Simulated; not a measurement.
Values are calculated unless marked as measured or tabulated.
Bi3+, 80 electrons, occupied as [Xe] 4f14 5d9.5 6s2 6p0.5 (fractional occupations, a model configuration). Code: a radial shooting solver on a logarithmic mesh with Libxc functionals. Model: Dirac Kohn-Sham, SOGGA, spin-unpolarised, spherical densities, finite nucleus; open shells fill j = l - 1/2 first; Fermi nuclear charge, rms radius 5.5211 fm.

Normalised radial functions P(r) = r R(r) (large component), r in bohr:

r,5p1/2,6s1/2
0.001105,0.0144,0.0428
0.001744,0.0230,0.0577
0.00273,0.0375,0.0743
0.004307,0.0631,0.0897
0.006741,0.1059,0.0953
0.01055,0.1738,0.0774
0.01665,0.2663,0.0184
0.02606,0.3402,-0.0765
0.04111,0.2822,-0.1460
0.06434,-0.0354,-0.0647
0.1015,-0.4467,0.1582
0.1589,-0.2524,0.1408
0.2487,0.5656,-0.2315
0.3924,0.3659,-0.1143
0.6142,-0.9400,0.4257
0.969,-1.1380,0.0237
1.517,-0.3900,-0.7668
2.393,-0.0378,-0.6648
3.745,-0.0007,-0.1749
5.862,0.0000,-0.0106

5p1/2: eigenvalue -144.62 eV, 3 radial nodes at r = 0.0620, 0.184, 0.448 bohr, <r> = 0.883 bohr, 90 % of the charge inside 1.27 bohr. 6s1/2: eigenvalue -41.074 eV, 5 radial nodes at r = 0.0183, 0.0741, 0.191, 0.428, 0.981 bohr, <r> = 1.99 bohr, 90 % of the charge inside 2.84 bohr.

Timing: the run behind this took 0.23 s of wall time on one thread (processor not recorded).
